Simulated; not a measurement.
Species: Cn5+. Configuration: [Rn] 5f14 6d(3/2: 4, 5/2: 2) 7s1 (not the ground configuration).

Method: Dirac Kohn-Sham, BLYP, spin-unpolarised, spherical densities, finite nucleus; Fermi nuclear charge, rms radius 6.07 fm (estimated from 0.836 A^(1/3) + 0.57 fm); computed with a radial shooting solver on a logarithmic mesh with Libxc functionals.

Energy parts (Ry):
| part | energy |
|---|---|
| total | -94703.0084 |
| kinetic | 135153.0573 |
| electron-nucleus | -261742.4037 |
| Hartree | 33291.7789 |
| exchange-correlation | -1405.4409 |

Orbitals (lengths in bohr, moments of r in powers of bohr; r(max) is where P^2 peaks; r(90%) holds 90 % of the orbital's charge):
| orbital | occ. | eigenvalue (Ry) | r(90%) | <r^2> | r(max) |
|---|---|---|---|---|---|
| 1s1/2 | 2 | -14068.62 | 0.0187 | 0.0001410 | 0.005281 |
| 2s1/2 | 2 | -2861.407 | 0.0652 | 0.002001 | 0.03464 |
| 2p1/2 | 2 | -2790.933 | 0.0548 | 0.001285 | 0.02255 |
| 2p3/2 | 4 | -1994.002 | 0.0728 | 0.002433 | 0.03457 |
| 3s1/2 | 2 | -769.3509 | 0.159 | 0.01324 | 0.09978 |
| 3p1/2 | 2 | -734.0754 | 0.151 | 0.01153 | 0.09064 |
| 3p3/2 | 4 | -541.5228 | 0.184 | 0.01750 | 0.1139 |
| 3d3/2 | 4 | -485.3744 | 0.163 | 0.01280 | 0.08609 |
| 3d5/2 | 6 | -452.4632 | 0.171 | 0.01432 | 0.09178 |
| 4s1/2 | 2 | -222.5349 | 0.329 | 0.05958 | 0.2211 |
| 4p1/2 | 2 | -205.1263 | 0.326 | 0.05769 | 0.2152 |
| 4p3/2 | 4 | -150.3183 | 0.387 | 0.08176 | 0.2578 |
| 4d3/2 | 4 | -123.0368 | 0.383 | 0.07759 | 0.2438 |
| 4d5/2 | 6 | -114.1829 | 0.399 | 0.08443 | 0.2547 |
| 4f5/2 | 6 | -78.37497 | 0.381 | 0.07232 | 0.2082 |
| 4f7/2 | 8 | -75.77194 | 0.388 | 0.07531 | 0.2128 |
| 5s1/2 | 2 | -60.81872 | 0.639 | 0.2306 | 0.4406 |
| 5p1/2 | 2 | -53.01440 | 0.654 | 0.2389 | 0.4443 |
| 5p3/2 | 4 | -37.33517 | 0.774 | 0.3353 | 0.5244 |
| 5d3/2 | 4 | -25.91836 | 0.833 | 0.3787 | 0.5420 |
| 5d5/2 | 6 | -23.69828 | 0.870 | 0.4128 | 0.5645 |
| 6s1/2 | 2 | -14.59520 | 1.30 | 0.9556 | 0.8740 |
| 6p1/2 | 2 | -11.77274 | 1.40 | 1.085 | 0.9164 |
| 5f5/2 | 6 | -10.25632 | 1.05 | 0.5700 | 0.6078 |
| 5f7/2 | 8 | -9.78946 | 1.08 | 0.5973 | 0.6203 |
| 6p3/2 | 4 | -8.44792 | 1.70 | 1.609 | 1.105 |
| 6d3/2 | 4 | -5.10253 | 2.13 | 2.425 | 1.296 |
| 6d5/2 | 2 | -4.78867 | 2.23 | 2.679 | 1.362 |
| 7s1/2 | 1 | -4.50180 | 2.81 | 4.442 | 1.868 |

The highest occupied level is 7s1/2 at -61.250 eV. The density falls to 0.001 e/bohr^3 at r = 3.32 bohr. Summed over all electrons, <r^2> = 47.17 bohr^2, which gives a Langevin (diamagnetic) susceptibility term of -37.4 x 10^-6 cm^3/mol.

Time and hardware: the run behind this took 0.3 s of wall time on one thread (processor not recorded).
